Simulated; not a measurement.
Results of a calculation; reference values are marked as such.
Fractional charge and spin in the 6d shell of roentgenium: the spin-up occupation runs from 4 to 5 and the spin-down occupation from 4 to 5; the fullest corner is Rg, [Rn] 5f14 7s(up 0.5, down 0.5) 6d(up 5, down 5). Level of theory: scalar-relativistic Kohn-Sham, BLYP, spin-polarised, spherical densities, point nucleus (a radial shooting solver on a logarithmic mesh with Libxc functionals). Energy (eV) minus the two flat planes that join the four corners (they meet along the diagonal where the two added fractions sum to one electron); zero is where a piecewise linear energy would lie.

down \ up,4,4.25,4.5,4.75,5
4,0.000,-1.015,-1.343,-0.999,0.000
4.25,-1.015,-1.309,-0.933,0.098,-0.901
4.5,-1.343,-0.933,0.130,-0.837,-1.188
4.75,-0.999,0.098,-0.837,-1.157,-0.880
5,0.000,-0.901,-1.188,-0.880,0.000

Corners above the fullest one (they belong to Rg+ and the next ion): (up 5, down 4) 10.852 eV, (up 4, down 5) 10.852 eV, (up 4, down 4) 32.370 eV. With half an added electron in each spin the energy lies 0.130 eV from the planes, and with half an added electron in spin up alone -1.343 eV. The planes are only a guide here: the flat-plane condition holds for ground states with one frontier orbital, while this shell is degenerate and averaged over m.

Run times: 15 timed runs behind this needed 0.34 to 3.8 s of wall time each (median 0.35 s), on one thread (processor not recorded).
